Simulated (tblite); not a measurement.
Q: Give a GFN2-xTB geometry of `s1cc(pc1C#C)C(=O)OC`.

A: 
```
atom  x, y, z in Å
C1     4.6574    1.0855    0.6109
C2     3.5840    0.5946    0.3751
C3     2.3427    0.0192    0.0990
P4     0.8256    0.7982    0.3782
C5    -0.0723   -0.6063   -0.2321
C6    -1.5370   -0.5407   -0.2490
O7    -2.2933   -1.3981   -0.6281
O8    -1.9246    0.6521    0.2349
C9    -3.3200    0.8902    0.2926
C10    0.6316   -1.6918   -0.6620
S11    2.3272   -1.5931   -0.5703
H12    5.5877    1.5220    0.8191
H13   -3.7551    0.8317   -0.7073
H14   -3.8045    0.1483    0.9310
H15   -3.4431    1.8881    0.7049
H16    0.1860   -2.5910   -1.0491
```

Orientation and origin are arbitrary. Atoms count from 1 in this order. The 2 C–P bonds span 1.728 Å (C3–P4, aromatic) to 1.775 Å (P4–C5, aromatic), a spread of 0.047 Å. The C–O distances run from 1.205 Å (C6=O7, drawn double) to 1.417 Å (O8–C9, drawn single), a spread of 0.212 Å. The C–C distances run from 1.204 Å (C1≡C2, drawn triple) to 1.466 Å (C5–C6, drawn single), a spread of 0.262 Å. The 5-membered ring C3–P4–C5–C10–S11 has internal angles of 91.8° to 118.5° (sum 540°, against 540° for a flat polygon); it is planar, 0.00 Å rms from its mean plane, widest ring torsion 0°.

Bonds between heavy atoms (Å): C1≡C2 1.204, C2–C3 1.396, C3–P4 1.728, P4–C5 1.775, C5–C6 1.466, C6=O7 1.205, C6–O8 1.344, O8–C9 1.417, C5–C10 1.363, C10–S11 1.701, C3–S11 1.746.

The geometry is computed with GFN2-xTB (gas phase).

Point group: Cs (every atom within 0.08 Å of its image). Its lowest GFN2-xTB frequency is 18i cm⁻¹, too small to tell a flat minimum from a shallow saddle. One conformer, not necessarily the lowest (P4–C5–C6–O7 180°, C5–C6–O8–C9 180°). 3 starts were optimised and ended at 0.00, 0.02 and 1.84 kcal/mol (GFN2-xTB); the lowest of these is shown.
